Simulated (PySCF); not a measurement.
Br₂Pb, singlet, at a GFN2-xTB geometry (such geometries of metal compounds can be far from the true shape) (core potentials on Pb). Base run: PySCF with DF-CAMB3LYP/def2-TZVPD.

Input for PySCF:
```python
from pyscf import gto, scf, dft
import numpy

mol = gto.M(
    atom='''
Pb    0.00240630    0.00054633    0.75031546
Br    1.12249584   -1.65311511   -0.88134668
Br   -1.12813346    1.65183512   -0.87653525
''',
    basis='def2-tzvpd',
    ecp={'Pb': 'def2-tzvpd'},
    verbose=4,
)
print('smallest overlap eigenvalue', numpy.linalg.eigvalsh(mol.intor('int1e_ovlp'))[0])

mf = dft.RKS(mol)
mf.xc = 'camb3lyp'
mf = mf.density_fit(auxbasis='def2-universal-jkfit')
mf.kernel()
mf.analyze()
```

Each row names what was changed in the base input (with any setting that the change needs). In the `remove_linear_dep_` rows the trigger `lindep` was set to the same value as `threshold`, as in `scf.addons.remove_linear_dep_(mf, threshold=1e-2, lindep=1e-2)`.

```
change                               ΔE vs base (µEh)  basis functions  orbitals kept  dipole (D)  SCF cycles        outcome
-----------------------------------  ----------------  ---------------  -------------  ----------  ----------  -------------
base                                              0.0              170            170        4.12          11      converged
cart = on                                       -9569              196            196        4.12          11      converged
remove_linear_dep_ threshold = 1e-3               0.0              170            170        4.12          11      converged
remove_linear_dep_ threshold = 1e-4               0.0              170            170        4.12          11      converged
remove_linear_dep_ threshold = 1e-8               0.0              170            170        4.12          11      converged
remove_linear_dep_ threshold = 1e-5               0.0              170            170        4.12          11      converged
remove_linear_dep_ threshold = 1e-6               0.0              170            170        4.12          11      converged
remove_linear_dep_ threshold = 1e-2                 -              170              -           -          50  not converged
```
